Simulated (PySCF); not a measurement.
C₃H₇ClSi, SMILES [SiH2](C)/C=C/Cl.

Coordinates come from a ωB97X-D3(BJ)/def2-SVP optimisation. The structure was generated by enumeration; whether it is a known compound was not checked. One conformer was computed; it need not be the lowest.

Two levels are set side by side: TDA-PBE/def2-SVPD (PySCF) and TDA-B3LYP/def2-SVPD (PySCF). Vertical, same geometry. The lowest singlet is HOMO−1→LUMO 99 % with PBE and HOMO→LUMO 84 % with the other functional; states are paired by order. Differences are taken from unrounded values.

```json
[
 {"quantity": "lowest singlet excitation (eV)", "TDA-B3LYP": "6.40"},
 {"quantity": "lowest triplet excitation (TDA) (eV)", "TDA-B3LYP": "4.03"},
 {"quantity": "first bright state (f over 0.05) (eV)", "TDA-B3LYP": "6.40"},
 {"quantity": "its oscillator strength", "TDA-B3LYP": "0.47"}
]
```

Problem. What does TDA-PBE give, and how far is it from TDA-B3LYP? (An estimate is asked for; the answer gives what the named calculation found.)

Solution. 
```
quantity                               TDA-PBE  TDA-PBE minus TDA-B3LYP
-------------------------------------  -------  -----------------------
lowest singlet excitation (eV)            5.88                    -0.52
lowest triplet excitation (TDA) (eV)      4.01                    -0.01
first bright state (f over 0.05) (eV)     5.99                    -0.41
its oscillator strength                   0.38                    -0.09
```

A lower first singlet is the usual sign of a functional without exact exchange. Differences between two approximate levels are no errors against the true value.

Rough cost on one machine, each run with all the roots and properties that it gave: TDA-B3LYP against TDA-PBE about 2 times.
